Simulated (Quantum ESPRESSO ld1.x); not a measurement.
All-electron atom: Ra in [Rn] 7p2 (not the ground configuration). Calculated with ld1.x of Quantum ESPRESSO 7.5: scalar-relativistic Kohn-Sham, LDA (Slater exchange, Perdew-Wang correlation), spin-polarised, spherical densities, point nucleus; open shells are filled with parallel spins first.

Normalised radial functions P(r) = r R(r), r in bohr:

```
   r/bohr * 6p up, o 6p down, + 7p up (the largest magnitude, 0.812, reaches the edge; | marks zero, & curves that meet)
0.0006746                             &
0.0007917                             &
0.0009365                             &
 0.001108                             &
 0.001311                             &
 0.001538                             &
 0.001819                             &
 0.002152                             &
 0.002525                             &
 0.002987                             &
 0.003534                             &
  0.00418                             +&
 0.004906                             +&
 0.005803                             +&
 0.006865                             +&
 0.008056                             +&
  0.00953                             |+&
  0.01127                             |+&
  0.01334                             |+ &
  0.01565                             |+ &
  0.01851                             |+  &
   0.0219                             |+  &
   0.0257                             |+   &
   0.0304                             |+   &
  0.03596                             |+   &
  0.04254                             |+  &
  0.04992                             |+ &
  0.05905                             +&
  0.06985                            &+
  0.08198                         &  +|
  0.09697                       &   + |
   0.1147                      &    + |
   0.1357                       &   + |
   0.1592                          & +|
   0.1884                             +&
   0.2228                             | +   &
   0.2615                             |  +     &
   0.3093                             |  +     &
   0.3659                             | +  &
   0.4329                            &+
    0.508                     &    +  |
   0.6009                &        +   |
   0.7108               &         +   |
   0.8342                    &      + |
   0.9868                             |&
    1.167                             |   +      &
    1.381                             |     +              &
     1.62                             |      +                  &
    1.917                             |     +                    &
    2.267                             |  +                    &
    2.661                            +|                  &
    3.148                       +     |            &
    3.724                  +          |      o*
    4.405               +             |   &
    5.169              +              | &
    6.114              +              |&
    7.233                +            &
    8.488                    +        &
    10.04                       +     &
    11.88                          +  &
    14.05                            +&
    16.49                            +&
     19.5                             &
```

6p up: eigenvalue -19.166 eV, 4 radial nodes at r = 0.0631, 0.180, 0.419, 0.978 bohr, <r> = 2.08 bohr, 90 % of the charge inside 3.02 bohr. 6p down: eigenvalue -19.083 eV, 4 radial nodes at r = 0.0631, 0.180, 0.419, 0.978 bohr, <r> = 2.07 bohr, 90 % of the charge inside 3.00 bohr. 7p up: eigenvalue -2.317 eV, 5 radial nodes at r = 0.0631, 0.180, 0.418, 0.958, 2.52 bohr, <r> = 6.11 bohr, 90 % of the charge inside 8.83 bohr.

Run time: the calculation behind this took 1.7 s (wall time) on one thread (processor not recorded).
